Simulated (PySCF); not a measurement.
PySCF was given this input:
```python
from pyscf import gto, scf, dft

mol = gto.M(
    atom='''
Ge   -0.000000   -0.000000   -1.458150
Te    0.000000    0.000000    0.897323
''',
    basis='def2-sv(p)',
    ecp={'Te': 'def2-sv(p)'},
    charge=0,
    spin=0,
    verbose=4,
    max_memory=1800,
)

mf = dft.RKS(mol)
mf.xc = 'pbe0'
mf = mf.density_fit(auxbasis='def2-universal-jkfit')
mf.kernel()
```

Task: Estimate the HOMO energy that DF-PBE0/def2-SV(P) in PySCF returns for this input.

Result: -7.03 eV

Task: Give the Mulliken (on the basis functions themselves) charges in atom order at the level DF-PBE0/def2-SV(P).

Result: Ge1 0.17, Te2 -0.17

Task: What is the computed number of basis functions (DF-PBE0/def2-SV(P))?

Result: 58

Task: What is the computed HOMO-LUMO gap (DF-PBE0/def2-SV(P))?

Result: 4.42 eV

Task: What is the computed nuclear repulsion energy (DF-PBE0/def2-SV(P))?

Result: 172.5378 Eh

Task: Estimate the dipole moment that DF-PBE0/def2-SV(P) returns for this input.

Result: 1.22 D
